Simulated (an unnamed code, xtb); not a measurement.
Stretching the Ge1–H4 bond in CH6GeO (SMILES C[O][GeH3]) (multiplicity 1 held, fragments rigid). Energies count from the point at 1.532 Å.
Geometry at that point (charge 0, multiplicity 1):
```xyz
9

Ge     0.706    -0.117     0.118
O     -0.906    -0.126    -0.660
C     -1.980     0.513     0.006
H      1.611    -0.880    -0.854
H      1.161     1.344     0.311
H      0.605    -0.818     1.489
H     -1.793     1.584     0.154
H     -2.871     0.404    -0.615
H     -2.185     0.060     0.984
```

| level | energy at R = 4.902 Å (kcal/mol) | cost |
|---|---|---|
| GFN2-xTB | 95.42 | - |
| R-HF/cc-pVDZ | 173.33 | - |
| U-HF/cc-pVDZ | 71.04 | - |
| R-MP2/cc-pVDZ | 115.99 | - |
| U-MP2/cc-pVDZ | 84.43 | - |
| R-SCS-MP2/cc-pVDZ | 106.27 | - |
| U-SCS-MP2/cc-pVDZ | 86.86 | - |
| U-CCSD/cc-pVDZ | 87.40 | - |
| R-CCSD(T)/cc-pVDZ | 79.54 | - |
| U-CCSD(T)/cc-pVDZ | 87.47 | - |
| CASSCF(2,2)/cc-pVDZ | 80.55 | - |
| FIC-NEVPT4(SD) on CASSCF(2,2)/cc-pVDZ | 87.20 | ×1 |
| FIC-MRCISD on CASSCF(2,2)/cc-pVDZ | 86.53 | - |
| FIC-MRCISD+Q on CASSCF(2,2)/cc-pVDZ | 87.65 | ×1 |

The rows run from 71.04 (U-HF/cc-pVDZ) to 173.33 kcal/mol (R-HF/cc-pVDZ). In cc-pVDZ the value moves U-HF 71.04, U-MP2 84.43, U-CCSD 87.40, U-CCSD(T) 87.47, a shift of 16.44 from U-HF to U-CCSD(T). The R-CCSD(T) value of 79.54, below U-CCSD(T) (87.47) and FIC-MRCISD+Q (87.65), is a failure of coupled cluster on a closed-shell reference, whose curve can turn over as a bond breaks, and is not the bond's true energy.

Restricted levels (R-, RO-) in cc, def2 and unpolarised 6-31G sets keep to the state of the molecule at rest. Unrestricted levels (U-) break spin symmetry where that is lower. Active spaces are followed from a long bond inwards. Levels need not reach the same state.

Frozen-core correlation. Filled d and f shells under p-block atoms count as core.

Doubts at one or more of the structures used: a restricted determinant that unrestricted orbitals would lower (R-HF/cc-pVDZ, R-MP2/cc-pVDZ, R-SCS-MP2/cc-pVDZ, R-CCSD(T)/cc-pVDZ); a spin-contaminated determinant (U-HF/cc-pVDZ, U-MP2/cc-pVDZ, U-SCS-MP2/cc-pVDZ, U-CCSD/cc-pVDZ, U-CCSD(T)/cc-pVDZ); other coupled-cluster roots lie near (R-CCSD(T)/cc-pVDZ); T1 above 0.05 (R-CCSD(T)/cc-pVDZ).

Codes used: unnamed code (Gaussian orbitals); xtb for the GFN methods. Each number belongs to the level named beside it. The GFN methods have no spin term and hold the electronic entropy of 300 K.

Costs are rough ratios of core time to FIC-NEVPT4(SD) on CASSCF(2,2)/cc-pVDZ (about 10 s over the structures, on one shared machine); a dash marks a level with no comparable run of its own.

The unnamed code is an electronic-structure program.
